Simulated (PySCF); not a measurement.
Computed with TPSSh-D3(BJ)/def2-TZVP // TPSS-D3(BJ)/def2-SVP (PySCF). All species are isolated molecules in the gas phase. One relaxed conformer stands for a flexible species; it need not be the lowest. 

Reference species: [Cu(CO)(CH3)] (neutral, multiplicity 1).

```json
{
  "HOMO–LUMO gap": "3.35 eV",
  "charge on the central atom (meta-Löwdin)": "0.53 e",
  "coordination_number": "2"
}
```

After one change: the HOMO–LUMO gap rises by 0.69 eV; the charge on the central atom (meta-Löwdin) falls by 0.34 e; the coordination number stays essentially unchanged.

What was changed between the two runs? The new species is one of these.
A. [Cu(C2H4)(OH)]
B. [Cu(H2O)(H)]
C. [Cu(NH3)(H)]
D. [Cu(NH3)(CN)]

B, [Cu(H2O)(H)]
